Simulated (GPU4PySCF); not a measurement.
Cr(Bz)2 (C12H12Cr), SMILES [Cr].c1ccccc1.c1ccccc1 (of its parts, which are bonded in the computed structure), neutral, multiplicity 1. Atoms are numbered in the order given.

```xyz
25

Cr     0.0000     0.0000     0.0000
C     -0.7073     1.2251     1.6045
C     -1.4146     0.0000     1.6045
C     -0.7073    -1.2251     1.6045
C      0.7073    -1.2251     1.6045
C      1.4146     0.0000     1.6045
C      0.7073     1.2251     1.6045
H     -1.2491     2.1634     1.5522
H     -2.4981     0.0000     1.5522
H     -1.2491    -2.1634     1.5522
H      1.2491    -2.1634     1.5522
H      2.4981     0.0000     1.5522
H      1.2491     2.1634     1.5522
C      0.7073    -1.2251    -1.6045
C     -0.7073    -1.2251    -1.6045
C     -1.4146     0.0000    -1.6045
C     -0.7073     1.2251    -1.6045
C      0.7073     1.2251    -1.6045
C      1.4146     0.0000    -1.6045
H      1.2491    -2.1634    -1.5522
H     -1.2491    -2.1634    -1.5522
H     -2.4981     0.0000    -1.5522
H     -1.2491     2.1634    -1.5522
H      1.2491     2.1634    -1.5522
H      2.4981     0.0000    -1.5522
```
Charge 0, spin multiplicity 1.

Geometry: r2SCAN-D4/def2-TZVP. The multiplicity is an assumed one; other spin states were not compared. The isomer is the one that the SMILES or the coordinates give; other isomers of the formula were not compared.

The numbers are results of CAM-B3LYP/def2-TZVPD (GPU4PySCF), not measurements.

Atomic charges (e):

```tsv
atom	meta-Löwdin	IAO
Cr1	___	0.65
C2	___	-0.21
C3	___	-0.21
C4	___	-0.21
C5	___	-0.21
C6	___	-0.21
C7	___	-0.21
H8	___	0.15
H9	___	0.15
H10	___	0.15
H11	___	0.15
H12	___	0.15
H13	___	0.15
C14	___	-0.21
C15	___	-0.21
C16	___	-0.21
C17	___	-0.21
C18	___	-0.21
C19	___	-0.21
H20	___	0.15
H21	___	0.15
H22	___	0.15
H23	___	0.15
H24	___	0.15
H25	___	0.15
```

Problem. What belongs in the gaps? (An estimate is asked for; the answer gives what the named calculation found.)

Solution. 
- Cr1, meta-Löwdin: 0.55
- C2, meta-Löwdin: -0.17
- C3, meta-Löwdin: -0.17
- C4, meta-Löwdin: -0.17
- C5, meta-Löwdin: -0.17
- C6, meta-Löwdin: -0.17
- C7, meta-Löwdin: -0.17
- H8, meta-Löwdin: 0.12
- H9, meta-Löwdin: 0.12
- H10, meta-Löwdin: 0.12
- H11, meta-Löwdin: 0.12
- H12, meta-Löwdin: 0.12
- H13, meta-Löwdin: 0.12
- C14, meta-Löwdin: -0.17
- C15, meta-Löwdin: -0.17
- C16, meta-Löwdin: -0.17
- C17, meta-Löwdin: -0.17
- C18, meta-Löwdin: -0.17
- C19, meta-Löwdin: -0.17
- H20, meta-Löwdin: 0.12
- H21, meta-Löwdin: 0.12
- H22, meta-Löwdin: 0.12
- H23, meta-Löwdin: 0.12
- H24, meta-Löwdin: 0.12
- H25, meta-Löwdin: 0.12
